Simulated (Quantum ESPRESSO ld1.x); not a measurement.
No+, 101 electrons, occupied as [Rn] 5f12 6d2 7s1 (not the ground configuration). Method: Dirac Kohn-Sham, PBE, spin-unpolarised, spherical densities, point nucleus; open shells fill j = l - 1/2 first; computed with ld1.x of Quantum ESPRESSO 7.5.

Normalised radial functions P(r) = r R(r) (large component), r in bohr:

r	5f5/2	7s1/2	6d5/2
0.001086	0.0000	0.0344	0.0000
0.001484	0.0000	0.0400	0.0000
0.002027	0.0000	0.0455	0.0000
0.002792	0.0000	0.0500	0.0001
0.003814	0.0000	0.0521	0.0003
0.005253	0.0000	0.0496	0.0007
0.007176	0.0001	0.0403	0.0015
0.009883	0.0003	0.0211	0.0035
0.0135	0.0009	-0.0075	0.0078
0.01844	0.0027	-0.0420	0.0163
0.0254	0.0077	-0.0707	0.0328
0.0347	0.0204	-0.0715	0.0596
0.04779	0.0519	-0.0256	0.0968
0.06529	0.1182	0.0540	0.1290
0.08991	0.2429	0.1059	0.1243
0.1228	0.4162	0.0480	0.0460
0.1678	0.5702	-0.0927	-0.0930
0.2311	0.5466	-0.1338	-0.1844
0.3157	0.2015	0.0418	-0.0875
0.4348	-0.4174	0.2038	0.1599
0.5939	-0.9507	0.0432	0.2812
0.8179	-1.0965	-0.2650	0.0857
1.117	-0.8703	-0.2598	-0.2850
1.527	-0.5252	0.1109	-0.5760
2.102	-0.2418	0.5237	-0.6587
2.872	-0.0870	0.6519	-0.5572
3.955	-0.0216	0.4790	-0.3582
5.403	-0.0035	0.2195	-0.1700
7.441	-0.0003	0.0548	-0.0509
10.17	0.0000	0.0067	-0.0086

5f5/2: eigenvalue -23.352 eV, 1 radial node at r = 0.354 bohr, <r> = 0.977 bohr, 90 % of the charge inside 1.54 bohr. 7s1/2: eigenvalue -11.388 eV, 6 radial nodes at r = 0.0125, 0.0532, 0.137, 0.298, 0.620, 1.41 bohr, <r> = 3.18 bohr, 90 % of the charge inside 4.61 bohr. 6d5/2 (empty): eigenvalue -8.094 eV, 3 radial nodes at r = 0.137, 0.356, 0.884 bohr, <r> = 2.65 bohr, 90 % of the charge inside 4.15 bohr.

The run behind this took 1.3 s of wall time on one thread (processor not recorded).
